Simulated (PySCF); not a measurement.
C₃, singlet, at the geometry optimised at the base level. Base run: PBE/6-31G*, frequencies run with PySCF.

Input for PySCF:
```python
from pyscf import gto, scf, dft
from pyscf.hessian import thermo

mol = gto.M(
    atom='''
C    -0.00000000   -0.00000000   -1.31091016
C     0.00000000    0.00000000    0.00000000
C     0.00000000    0.00000000    1.31091016
''',
    basis='6-31g*',
    verbose=3,
)

mf = dft.RKS(mol)
mf.xc = 'pbe'
mf.kernel()
hess = mf.Hessian().kernel()
freq = thermo.harmonic_analysis(mf.mol, hess)
print('frequencies / cm-1', freq['freq_wavenumber'].round(1))
th = thermo.thermo(mf, freq['freq_au'], 298.15, 101325)
thermo.dump_thermo(mf.mol, th)
```

Each row names what was changed in the base input (with any setting that the change needs).

```json
[
 {"change": "base", "lowest frequency (cm⁻¹, imaginary negative)": "111", "highest frequency (cm⁻¹)": "2081", "ZPE (kcal/mol)": "4.99", "G - E (kcal/mol)": "-8.79", "S (cal/mol/K)": "56.2", "symmetry number": "2"},
 {"change": "rotations projected out = off", "lowest frequency (cm⁻¹, imaginary negative)": "-8", "highest frequency (cm⁻¹)": "2081", "ZPE (kcal/mol)": "4.99", "G - E (kcal/mol)": "-8.79", "S (cal/mol/K)": "56.2", "symmetry number": "2"},
 {"change": "geometry = optimised, then displaced by 0.05 Å", "lowest frequency (cm⁻¹, imaginary negative)": "355", "highest frequency (cm⁻¹)": "1809", "ZPE (kcal/mol)": "4.53", "G - E (kcal/mol)": "-8.77", "S (cal/mol/K)": "53.4", "symmetry number": "1"},
 {"change": "geometry = the start, not optimised at this level", "lowest frequency (cm⁻¹, imaginary negative)": "-248", "highest frequency (cm⁻¹)": "2225", "ZPE (kcal/mol)": "5.00", "G - E (kcal/mol)": "-7.03", "S (cal/mol/K)": "48.3", "symmetry number": "2"},
 {"change": "grids.level = 1", "lowest frequency (cm⁻¹, imaginary negative)": "-78", "highest frequency (cm⁻¹)": "2078", "ZPE (kcal/mol)": "4.66", "G - E (kcal/mol)": "-8.07", "S (cal/mol/K)": "49.7", "symmetry number": "2"},
 {"change": "basis, same geometry = STO-3G", "lowest frequency (cm⁻¹, imaginary negative)": "-322", "highest frequency (cm⁻¹)": "2227", "ZPE (kcal/mol)": "5.05", "G - E (kcal/mol)": "-7.69", "S (cal/mol/K)": "49.7", "symmetry number": "2"},
 {"change": "grids.level = 5", "lowest frequency (cm⁻¹, imaginary negative)": "111", "highest frequency (cm⁻¹)": "2081", "ZPE (kcal/mol)": "4.99", "G - E (kcal/mol)": "-8.79", "S (cal/mol/K)": "56.2", "symmetry number": "2"},
 {"change": "pressure (Pa) = 1000", "lowest frequency (cm⁻¹, imaginary negative)": "111", "highest frequency (cm⁻¹)": "2081", "ZPE (kcal/mol)": "4.99", "G - E (kcal/mol)": "-11.52", "S (cal/mol/K)": "65.4", "symmetry number": "2"},
 {"change": "temperature (K) = 600", "lowest frequency (cm⁻¹, imaginary negative)": "111", "highest frequency (cm⁻¹)": "2081", "ZPE (kcal/mol)": "4.99", "G - E (kcal/mol)": "-27.10", "S (cal/mol/K)": "64.3", "symmetry number": "2"}
]
```

Harmonic values, unscaled, for an ideal gas; the base geometry was optimised at the base level, and rows that don't name a geometry use it. Imaginary modes are left out of ZPE, G and S, so the lower entropies of the coarse-grid, STO-3G and start-geometry rows come mainly from the missing bends. The base geometry is linear; the start and displaced geometries are slightly bent and are treated as non-linear rotors with one bend fewer, which makes their G and S unreliable.
